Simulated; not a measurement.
Consider the ligand exchange at the Si–N bond: `NCN[SiH3]` + `[OH][SbH2]` → `[SiH3][O][SbH2]` + `NCN`.

Isolated molecules relaxed with PBE0-D4/def2-TZVP; ΔE leaves out vibrations. CBS: MP2 limit from def2 TZ/QZ plus the TZ coupled-cluster correction, frozen cores. def2 core potentials past Kr. For Sb outer-core shells are correlated without core-valence functions, which leaves a few kJ/mol of doubt a bond. Each species was taken in one conformer, which may not be the lowest.

| species | SCS-MP2/def2-TZVPP energy (Eh) |
| --- | --- |
| `NCN[SiH3]` | -441.17923 |
| `[OH][SbH2]` | -316.46522 |
| `[SiH3][O][SbH2]` | -606.74353 |
| `NCN` | -150.92260 |

(1) Work out ΔE.

Largest T1 diagnostic among the species: 0.014.

Results:

(1) ΔE = (-606.74353) + (-150.92260) − (-441.17923) − (-316.46522) = -0.02168 Eh = -56.9 kJ/mol. CCSD(T)/CBS gives -54.0 kJ/mol.

From PBE to PBE0 (25 % exact exchange), in def2-TZVPP and without D4, ΔE moves by −3.2 kJ/mol. In def2-TZVPP, CCSD(T) changes the Hartree–Fock value by +11.5 kJ/mol (the triples alone add +1.6 kJ/mol) and MP2 changes it by +11.9 kJ/mol.

Wall times of runs on species here (5 to 12 atoms): PBE0-D4/def2-TZVPP single point (4 runs), 1.1 to 2.5 s each on 2 to 4 threads; PBE0-D4/def2-TZVP vibrational analysis (3 runs), 27 to 90 s each on 2 threads. They ran on Arm Neoverse V1 or Arm Neoverse V2. The hosts were shared, so the times are rough. The program was a development build.
